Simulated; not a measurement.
Isomers of C2H7NSi2, relaxed with PBE0-D4/def2-TZVP; electronic energies, one conformer each and not always the lowest. Functionals use def2-TZVPP; CBS adds triple-zeta CCSD(T) − MP2 to the MP2 limit of def2-TZVPP and def2-QZVPP.

Q: Order them by energy at frozen-core CCSD(T)/CBS, lowest first. (Estimate.)
A. `C1=N[SiH2]C[SiH2]1`
B. `CC1=N[SiH2][SiH2]1`
C. `NC#C[SiH2][SiH3]`
D. `[SiH3]/N=C1\C[SiH2]1`
E. `C[SiH2][SiH]1C=N1`
F. `[SiH3]C1=CN1[SiH3]`
G. `NC1=C[SiH]1[SiH3]`

A: A (0.0 kJ/mol), B (97.3 kJ/mol), E (149.3 kJ/mol), C (194.2 kJ/mol), G (203.8 kJ/mol), D (217.9 kJ/mol), F (347.8 kJ/mol).

Q: How do MP2/CBS(def2), HF/CBS(def2), ωB97M-V, B2PLYP place them (kJ/mol, against `C1=N[SiH2]C[SiH2]1`)? (Estimate.)

A: Computed: 
```csv
isomer,MP2/CBS(def2),HF/CBS(def2),ωB97M-V,B2PLYP
`NC#C[SiH2][SiH3]`,195.8,176.8,200.4,180.1
`CC1=N[SiH2][SiH2]1`,101.9,102.8,101.0,95.0
`[SiH3]/N=C1\C[SiH2]1`,219.8,222.9,215.5,207.6
`C[SiH2][SiH]1C=N1`,154.3,167.4,153.4,145.6
`[SiH3]C1=CN1[SiH3]`,345.5,354.8,354.6,341.6
`NC1=C[SiH]1[SiH3]`,204.1,214.8,202.6,196.5
```

Wall times of runs on species here (12 atoms): PBE0-D4/def2-TZVPP single point (7 runs), 2 to 3.5 s each; PBE0-D4/def2-TZVP vibrational analysis, 2.7 min. They ran on 4 threads of various Arm Neoverse and Intel Xeon processors. The hosts were shared with other jobs. The program was a development build.
